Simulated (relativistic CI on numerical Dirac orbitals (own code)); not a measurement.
# Rf LIX: sensitivity of the levels to the model

Base calculation: Dirac-Coulomb-Breit CI, separate exchange-only KLI orbitals for each configuration, QED by a radiative potential, unscaled Slater integrals.

CI space (outside the closed core [Ar] 3d10): 4s2.4p6.4d10, 4s2.4p6.4d9.4f, 4s2.4p5.4d10.4f, 4s.4p6.4d10.4f, 4s2.4p6.4d9.5s, 4s2.4p6.4d9.5p, 4s2.4p6.4d9.5d, 4s2.4p5.4d10.5s, 4s2.4p6.4d9.5f, 4s2.4p5.4d10.5p, 4s2.4p6.4d9.5g, 4s2.4p6.4d9.6s, 4s2.4p5.4d10.5d, 4s.4p6.4d10.5s, 4s2.4p6.4d9.6p, 4s2.4p5.4d10.5f, 4s2.4p6.4d9.6d, 4p6.4d10.4f2, 4p6.4d9.4f3, 4p5.4d10.4f3, 4p6.4d9.4f2.5s, 4p6.4d9.4f2.5p, 4p6.4d9.4f2.5d. Double excitations out of closed p, d and f shells are left out; levels of such configurations are missing from the list, as are those of other unlisted configurations, and high levels can miss mixing partners. These lack a partner that the ground configuration has and come out too high: 4s2.4p5.4d10.5s, 4s2.4p6.4d9.5f, 4s2.4p5.4d10.5p, 4s2.4p6.4d9.5g, 4s2.4p6.4d9.6s.

Variants: (1) one mean potential for all configurations; (2) only the first 3 configurations. Shifts of the energy above 4s2.4p6.4d10 1S_0, in eV, for the lowest level and the first level of each name with at least 55 % of one term (blank where a level changes its place among those of its configuration and J or its character, or is not in the variant):

```
               Level     Base   Δ(1)   Δ(2)
   4s2.4p6.4d10 1S_0     0.00   0.00   0.00
4s2.4p6.4d9.4f 3P°_0   337.28  -0.39  -0.38
4s2.4p6.4d9.4f 3P°_1   343.32  -0.39  -0.38
4s2.4p6.4d9.4f 3F°_3   354.86  -0.39  -0.32
4s2.4p6.4d9.4f 3H°_6   376.86  -0.39  -0.39
4s2.4p6.4d9.4f 3F°_4   385.36  -0.39  -0.31
4s2.4p6.4d9.4f 3G°_5   388.20  -0.39  -0.39
4s2.4p6.4d9.4f 3D°_1   404.27  -0.39  -0.36
4s2.4p6.4d9.4f 3H°_4   449.41  -0.39  -0.39
4s2.4p6.4d9.4f 3G°_3   461.60  -0.39  -0.38
4s2.4p6.4d9.4f 1P°_1   502.78  -0.41  -0.25
4s2.4p5.4d10.4f 3D_1   767.37  -0.60   0.00
4s2.4p5.4d10.4f 3D_2   776.17  -0.60  -0.12
4s2.4p5.4d10.4f 3G_5   802.99  -0.61  -0.26
4s2.4p5.4d10.4f 3F_4   813.80  -0.61  -0.30
4s2.4p5.4d10.4f 1D_2   815.47  -0.61  -0.28
 4s2.4p6.4d9.5s 3D_3  1051.42  -0.75       
 4s2.4p6.4d9.5s 1D_2  1053.40  -0.74       
 4s2.4p6.4d9.5s 3D_1  1154.57  -0.62       
 4s2.4p6.4d9.5s 3D_2  1155.88  -0.61       
4s2.4p6.4d9.5p 3F°_2  1252.28  -0.67       
4s2.4p5.4d10.4f 3G_3  1329.22  -0.63  -0.15
```

At this charge energies of transitions that change n are usually good to better than 1 %, and those within a shell (Δn = 0) to a few per cent.

Ionisation energy from the two ground configurations alone: base 3857.08 eV. The NIST ASD value (theoretical) is 3857 eV.

LS names give the leading component of a level, which can be under half, so a name can repeat, a term be missing and a line seem to break the LS rules.

Cost: 3 timed runs behind this took 0.15 to 3.2 s of wall time each, on one thread of Arm Neoverse V2. The hosts were shared with other jobs, which can slow a run.
